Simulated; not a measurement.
Results of a calculation; reference values are marked as such.
Question: The mean radii <r> (bohr) of the occupied orbitals of an atom or ion are listed with their occupations. Code: a radial shooting solver on a logarithmic mesh with Libxc functionals. Model: scalar-relativistic Kohn-Sham, BLYP, spin-unpolarised, spherical densities, finite nucleus; Fermi nuclear charge, rms radius of each element as measured or else 0.836 A^(1/3) + 0.57 fm.

| orbital | occ. | <r> |
|---|---|---|
| 1s | 2 | 0.009982 |
| 2s | 2 | 0.04190 |
| 2p | 6 | 0.04205 |
| 3s | 2 | 0.1093 |
| 3p | 6 | 0.1187 |
| 3d | 10 | 0.1095 |
| 4s | 2 | 0.2332 |
| 4p | 6 | 0.2612 |
| 4d | 10 | 0.2698 |
| 4f | 14 | 0.2564 |
| 5s | 2 | 0.4613 |
| 5p | 6 | 0.5331 |
| 5d | 10 | 0.6027 |
| 6s | 2 | 0.9506 |
| 5f | 14 | 0.7301 |
| 6p | 6 | 1.198 |
| 7s | 1 | 2.588 |
| 6d | 10 | 1.867 |

Name the element and its charge.

Answer: Z = 111, roentgenium, charge 0: Rg in [Rn] 5f14 6d10 7s1. The 1s radius gives Z: for a bare nucleus <r> = (2 gamma + 1)/(2Z) with gamma = sqrt(1 - (Z/c)^2), 0.009788 bohr for Z = 111, and screening makes it slightly larger (0.009982 here). The occupations add up to 111, and the charge is Z minus that.

Time and hardware: the calculation behind this took 0.18 s of wall time on one thread (processor not recorded).
